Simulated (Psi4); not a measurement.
C$_{2}$H$_{10}$Al$_{2}$, singlet, at a GFN2-xTB geometry (such geometries of metal compounds can be far from the true shape); Psi4 1.11 with PBE0/STO-3G.

Here is a job for Psi4.
```
memory 2 GB

molecule {
0 1
Al    1.28736537   -0.01642584    0.22825477
Al   -1.29083694    0.01525372    0.20781473
C     0.02296813    1.65687461   -0.32912975
H     0.89539828    2.29703449   -0.10511443
H    -0.83691170    2.31832018   -0.11884823
H     0.03035899    1.54625732   -1.43281829
H     1.69750573   -0.02562045    1.72313156
H     2.40877121   -0.02718069   -0.84858799
C    -0.01765425   -1.65508046   -0.33835543
H    -0.89351296   -2.29639794   -0.13170284
H     0.83879701   -2.31768363   -0.11796905
H    -0.00747711   -1.53853160   -1.44141118
H    -1.72472561    0.01643009    1.69600003
H    -2.39495672    0.03184494   -0.88667205
}

set {
  basis sto-3g
}

energy('pbe0')
print_variables()
```

It wrote (shortened):

```
   => Loading Basis Set <=

    Name: STO-3G
    Role: ORBITAL
    Keyword: BASIS

         ---------------------------------------------------------
                                   SCF
               by Justin Turney, Rob Parrish, Andy Simmonett
                          and Daniel G. A. Smith
                              RKS Reference
         ---------------------------------------------------------

  ==> Geometry <==

    Molecular point group: c1
    Full point group: C1

    Geometry (in Angstrom), charge = 0, multiplicity = 1:

       Center              X                  Y                   Z               Mass
    ------------   -----------------  -----------------  -----------------  -----------------
         AL           1.287553360811    -0.016362368764     0.204640966652    26.981538530000
         AL          -1.290648949189     0.015317191236     0.184200926652    26.981538530000
         C            0.023156120811     1.656938081236    -0.352743553348    12.000000000000
         H            0.895586270811     2.297097961236    -0.128728233348     1.007825032230
         H           -0.836723709189     2.318383651236    -0.142462033348     1.007825032230
         H            0.030546980811     1.546320791236    -1.456432093348     1.007825032230
         H            1.697693720811    -0.025556978764     1.699517756652     1.007825032230
         H            2.408959200811    -0.027117218764    -0.872201793348     1.007825032230
         C           -0.017466259189    -1.655016988764    -0.361969233348    12.000000000000
         H           -0.893324969189    -2.296334468764    -0.155316643348     1.007825032230
         H            0.838985000811    -2.317620158764    -0.141582853348     1.007825032230
         H           -0.007289119189    -1.538468128764    -1.465024983348     1.007825032230
         H           -1.724537619189     0.016493561236     1.672386226652     1.007825032230
         H           -2.394768729189     0.031908411236    -0.910285853348     1.007825032230

  Running in c1 symmetry.

  Rotational constants: A =      0.15479  B =      0.13266  C =      0.08331 [cm^-1]
  Rotational constants: A =   4640.56085  B =   3977.13639  C =   2497.68525 [MHz]
  Nuclear repulsion =  210.896521508246337

  Charge       = 0
  Multiplicity = 1
  Electrons    = 48
  Nalpha       = 24
  Nbeta        = 24

  ==> Algorithm <==

  SCF Algorithm Type is DF.
  DIIS enabled.
  MOM disabled.
  Fractional occupation disabled.
  Guess Type is SAD.
  Energy threshold   = 1.00e-06
  Density threshold  = 1.00e-06
  Integral threshold = 1.00e-12

  ==> Primary Basis <==

  Basis Set: STO-3G
    Blend: STO-3G
    Number of shells: 26
    Number of basis functions: 38
    Number of Cartesian functions: 38
    Spherical Harmonics?: true
    Max angular momentum: 1

  ==> DFT Potential <==

   => LibXC <=

    Version 7.1.2
    S. Lehtola, C. Steigemann, M. J. T. Oliveira, and M. A. L. Marques,  SoftwareX 7, 1–5 (2018) (10.1016/j.softx.2017.11.002)

   => Composite Functional: PBE0 <=

    PBE0 Hyb-GGA Exchange-Correlation Functional

    C. Adamo and V. Barone,  J. Chem. Phys. 110, 6158 (1999) (10.1063/1.478522)
    M. Ernzerhof and G. E. Scuseria,  J. Chem. Phys. 110, 5029 (1999) (10.1063/1.478401)

    Deriv               =              1
    GGA                 =           TRUE
    Meta                =          FALSE

    Exchange Hybrid     =           TRUE
    MP2 Hybrid          =          FALSE

   => Exchange Functionals <=

    0.7500   Perdew, Burke & Ernzerhof

   => Exact (HF) Exchange <=

    0.2500               HF

   => Correlation Functionals <=

    1.0000   Perdew, Burke & Ernzerhof

   => LibXC Density Thresholds  <==

    XC_HYB_GGA_XC_PBEH:  1.00E-15

   => Molecular Quadrature <=

    Radial Scheme          =       TREUTLER
    Pruning Scheme         =           NONE
    Nuclear Scheme         =       TREUTLER

    Blocking Scheme        =         OCTREE
[...]
    Max Functions          =             36
    Weights Tolerance      =       1.00E-15

   => Loading Basis Set <=

    Name: (STO-3G AUX)
    Role: JKFIT
    Keyword: DF_BASIS_SCF

  ==> Integral Setup <==

  SCF_SUBTYPE=INCORE selected. In-core MEM_DF algorithm will be used.
  Using in-core AOs.

  ==> MemDFJK: Density-Fitted J/K Matrices <==

    J tasked:                   Yes
    K tasked:                   Yes
    wK tasked:                   No
    Algorithm:                 Core
    Schwarz Cutoff:           1E-12
    Mask sparsity (%):       1.9391
    Fitting Condition:        1E-10

   => Auxiliary Basis Set <=

  Basis Set: (STO-3G AUX)
    Blend: DEF2-UNIVERSAL-JKFIT
    Number of shells: 186
    Number of basis functions: 586
    Number of Cartesian functions: 688
    Spherical Harmonics?: true
    Max angular momentum: 4

  Minimum eigenvalue in the overlap matrix is 2.4400679074E-01.
  Reciprocal condition number of the overlap matrix is 9.9975710549E-02.
    Using symmetric orthogonalization.

  ==> Pre-Iterations <==

  SCF Guess: Superposition of Atomic Densities via on-the-fly atomic UHF (no occupation information).

   -------------------------
    Irrep   Nso     Nmo
   -------------------------
     A         38      38
   -------------------------
    Total      38      38
   -------------------------

  ==> Iterations <==

                           Total Energy        Delta E     RMS |[F,P]|

   @DF-RKS iter SAD:  -556.65583805204346   -5.56656e+02   0.00000e+00
   @DF-RKS iter   1:  -559.87605965434079   -3.22022e+00   8.43070e-03 DIIS/ADIIS
   @DF-RKS iter   2:  -559.92612902404335   -5.00694e-02   5.27840e-03 DIIS/ADIIS
   @DF-RKS iter   3:  -559.95632240384725   -3.01934e-02   1.88149e-04 DIIS/ADIIS
   @DF-RKS iter   4:  -559.95635711809473   -3.47142e-05   8.20128e-05 DIIS
   @DF-RKS iter   5:  -559.95636317680101   -6.05871e-06   7.43277e-06 DIIS
   @DF-RKS iter   6:  -559.95636324538100   -6.85800e-08   4.61380e-07 DIIS
  Energy and wave function converged.

  ==> Post-Iterations <==

   Electrons on quadrature grid:
      Ntotal   =   47.9999695428 ; deviation = -3.046e-05

    Orbital Energies [Eh]
    ---------------------

    Doubly Occupied:

[...]
    Virtual:

[...]
    Final Occupation by Irrep:
              A
    DOCC [    24 ]
    NA   [    24 ]
    NB   [    24 ]

  @DF-RKS Final Energy:  -559.95636324538100

   => Energetics <=

    Nuclear Repulsion Energy =            210.8965215082463374
    One-Electron Energy =               -1196.9215165546193020
    Two-Electron Energy =                 465.2166647417335525
    DFT Exchange-Correlation Energy =     -39.1480329407415581
    Empirical Dispersion Energy =           0.0000000000000000
    VV10 Nonlocal Energy =                  0.0000000000000000
    Total Energy =                       -559.9563632453809987

Computation Completed

Properties will be evaluated at   0.000000,   0.000000,   0.000000 [a0]

Properties computed using the SCF density matrix

 Multipole Moments:

 ------------------------------------------------------------------------------------
     Multipole            Electronic (a.u.)      Nuclear  (a.u.)        Total (a.u.)
 ------------------------------------------------------------------------------------

 L = 1.  Multiply by 2.5417464519 to convert [e a0] to [Debye]
 Dipole X            :         -0.0150545            0.0170520            0.0019975
 Dipole Y            :         -0.0050829            0.0057574            0.0006744
 Dipole Z            :          1.8910201           -2.1419339           -0.2509138
 Magnitude           :                                                    0.2509227

 ------------------------------------------------------------------------------------

  Variable Map:
  ----------------------------------------------------------------------------
[...]
  Array Variable Map:
  ----------------------------------------------------------------------------
[...]
[...]
```
